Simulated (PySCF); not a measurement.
C$_{6}$H$_{10}$AuO$_{2}$, charge +1, singlet, at a GFN2-xTB geometry (such geometries of metal compounds can be far from the true shape) (the multiplicity is a formal guess) (core potentials on Au).

Here is a job for PySCF.
```python
from pyscf import gto, scf, dft

mol = gto.Mole()
mol.atom = '''
    Au    0.54732637    0.67334319    0.27763479
    C     1.47114103    2.15482715   -0.72701074
    H     2.08613064    2.66473907    0.01015622
    H     0.74449983    2.83709640   -1.15007766
    H     2.08857464    1.75673059   -1.52201096
    C    -1.43594018   -1.27117979   -2.85121481
    C    -1.00049977   -1.01537765   -1.42878763
    C    -1.43251235   -1.83163365   -0.42486893
    C    -1.10504892   -1.71326233    0.95562966
    C    -1.69577160   -2.72563219    1.87636374
    O    -0.36324081   -0.82406881    1.43051879
    O    -0.22498191    0.02037069   -1.39228625
    H    -2.52170344   -1.22909101   -2.90893899
    H    -1.00792985   -0.52248796   -3.51211192
    H    -1.10014784   -2.25990141   -3.15769197
    H    -2.08448852   -2.64813803   -0.69115894
    H    -1.37474772   -2.53634879    2.89704921
    H    -2.78272962   -2.68773532    1.82072319
    H    -1.38866859   -3.72583918    1.57438569
'''
mol.basis = 'def2-sv(p)'
mol.ecp = {'Au': 'def2-sv(p)'}
mol.charge = 1
mol.verbose = 5
mol.build()

mf = dft.RKS(mol)
mf.xc = 'x3lyp'
mf = mf.density_fit(auxbasis='def2-universal-jkfit')
mf.kernel()
mf.analyze()
```

**Question.** Predict the number of basis functions from DF-X3LYP/def2-SV(P) in PySCF.

**Answer.** 157

**Question.** Estimate the total energy that DF-X3LYP/def2-SV(P) returns for this input.

**Answer.** -520.0211 Eh

**Question.** Give the HOMO energy at the level DF-X3LYP/def2-SV(P).

**Answer.** -11.51 eV

**Question.** What HOMO-LUMO gap does DF-X3LYP/def2-SV(P) give?

**Answer.** 2.13 eV

**Question.** Predict the nuclear repulsion energy from DF-X3LYP/def2-SV(P).

**Answer.** 571.8524 Eh

**Question.** Roughly what does it cost on one core?

**Answer.** about 50 core-seconds (a rough figure).
